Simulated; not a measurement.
Values are calculated unless marked as measured or tabulated.
U3+, 89 electrons, occupied as [Rn] 5f2.5 6d0.5 (fractional occupations, a model configuration). Level of theory: scalar-relativistic Kohn-Sham, PBEsol, spin-polarised, spherical densities, point nucleus; open shells are filled with parallel spins first (spin-orbit coupling, left out, can overturn this in heavy ions) (a radial shooting solver on a logarithmic mesh with Libxc functionals).

Unscreened Slater integrals over Kohn-Sham orbitals (hartree). They are taken over the spin-up orbitals.

\begin{tabular}{lr}
integral & value \\ \hline
F0(6d,6d) & 0.36258 \\
F2(6d,6d) & 0.19670 \\
F4(6d,6d) & 0.13297 \\
F0(6d,5f) & 0.43398 \\
F2(6d,5f) & 0.16067 \\
F4(6d,5f) & 0.089928 \\
G1(6d,5f) & 0.10076 \\
G3(6d,5f) & 0.076085 \\
G5(6d,5f) & 0.057558 \\
F0(6d,6p) & 0.41376 \\
F2(6d,6p) & 0.20282 \\
G1(6d,6p) & 0.22150 \\
G3(6d,6p) & 0.14048 \\
F0(6d,6s) & 0.43203 \\
G2(6d,6s) & 0.11148 \\
F0(5f,5f) & 0.66134 \\
F2(5f,5f) & 0.32809 \\
F4(5f,5f) & 0.21303 \\
F6(5f,5f) & 0.15584 \\
F0(5f,6p) & 0.56043 \\
F2(5f,6p) & 0.26114 \\
G2(5f,6p) & 0.18621 \\
G4(5f,6p) & 0.13607 \\
F0(5f,6s) & 0.63278 \\
G3(5f,6s) & 0.21273 \\
F0(6p,6p) & 0.50999 \\
F2(6p,6p) & 0.28030 \\
F0(6p,6s) & 0.55362 \\
G1(6p,6s) & 0.34751 \\
F0(6s,6s) & 0.61734 \\
\end{tabular}

Derived for the open shells (J is the average intra-shell exchange parameter used in DFT+U). 5f: F4/F2 = 0.649, F6/F2 = 0.475, J = (286 F2 + 195 F4 + 250 F6)/6435 = 0.02709 hartree. 6d: Racah B = F2/49 - 5 F4/441 = 0.002507 hartree, C = 35 F4/441 = 0.01055 hartree, C/B = 4.21, F4/F2 = 0.676, J = (F2 + F4)/14 = 0.02355 hartree.

Cost: the run behind this took 0.61 s on one thread (processor not recorded).
